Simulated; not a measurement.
Gas-phase electronic energies from the program, PBE0-D4/def2-TZVP geometries. CBS: MP2 limit from def2 TZ/QZ plus the TZ coupled-cluster correction, frozen cores. DFT in def2-TZVPP. B3LYP here is the variant with VWN-RPA as its local correlation; programs differ in this. def2 core potentials past Kr. For Te outer-core shells are correlated without core-valence functions, which leaves a few kJ/mol of doubt a bond. Scalar relativity is left out up to krypton. Each species was taken in one conformer, which may not be the lowest.

`C=C(F)[Te]C` + `[CH3][ZnH]` → `[CH3][Zn][Te]C` + `C=CF`  (formal exchange of groups at a Te–C bond)

```
             level  ΔE (kJ/mol)
          B3LYP-D4       -145.8
            B2PLYP       -150.3
     HF/def2-TZVPP       -178.4
SCS-MP2/def2-TZVPP       -144.7
```

What does CCSD(T)/CBS give? (An estimate is asked.)

Computed: -153.4 kJ/mol. The listed levels differ from it by 7.6, 3.1, -25.0, 8.7 kJ/mol.

Largest T1 diagnostic among the species: 0.014.

From PBE to PBE0 (25 % exact exchange), in def2-TZVPP and without D4, ΔE moves by −10.6 kJ/mol. The D4 term adds +6.2 kJ/mol with B3LYP and +3.1 kJ/mol with PBE0; it sums over pairs of atoms, weighted by their polarisabilities, and B3LYP, whose exchange is more repulsive, gets the larger term. In def2-TZVPP, CCSD(T) changes the Hartree–Fock value by +34.7 kJ/mol (the triples alone add +5.2 kJ/mol) and MP2 changes it by +32.6 kJ/mol.

CCSD(T)/CBS has its own doubt, a few kJ/mol and more with outer-core shells, so smaller differences from it don't rank the levels.

Wall times of runs on species here (6 to 10 atoms): PBE0-D4/def2-TZVPP single point (4 runs), 1 to 3 s each; B3LYP-D4/def2-TZVPP single point (4 runs), 1.4 to 4.6 s each; PBE0-D4/def2-TZVP vibrational analysis (3 runs), 20 s to 2.1 min each; CCSD(T)/def2-TZVPP single point (2 runs), 9 s to 4.4 min each. They ran on 2 to 4 threads of various Arm Neoverse and Intel Xeon processors (where recorded). Some hosts were shared with other jobs. The program was a development build.
